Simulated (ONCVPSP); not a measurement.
# BLYP ONCV dataset for neptunium (Np), scalar-relativistic all-electron reference.

Np, optimised norm-conserving Vanderbilt (ONCV), made with ONCVPSP 4.0.1 (BLYP, scalar-relativistic). Core [Xe] 4f14 5d10, reference 5f4 6s2 6p6 6d1 7s2. Waves: 6s+7s: rc 2.75 bohr, ncon 4, nbas 7, qcut 3.3 1/bohr, 2 projectors; 6p: rc 2.60 bohr, ncon 4, nbas 8, qcut 6.3 1/bohr, 2 projectors, debl 3.1 Ha; 6d: rc 3.50 bohr, ncon 4, nbas 8, qcut 5.3 1/bohr, 1 projector; 5f: rc 1.40 bohr, ncon 4, nbas 9, qcut 12.4 1/bohr, 1 projector. Local part: polynomial inside 1.15 bohr (lpopt 2, dvloc0 6 Ha). Core correction: Teter function, fcfact 1.5, rcfact 1.15.

- Cutoffs needed: 55 Ha and 63 Ha (the cutoffs (Ha) at which the residual kinetic energy of the hardest occupied pseudo-wave falls to 1 and 0.1 mHa per electron)
- Ghost test: no bound ghost flagged; GHOST(+) flagged for s at 50.4 eV
- Configuration tests: 1 of 4 tests not solved or not reliable
- rms error of d²Exc/dni dnj: 5.80 mHa without and 4.08 mHa with the model core

Timing: the ONCVPSP run behind this took 4.4 s (wall time) on one thread (processor not recorded).
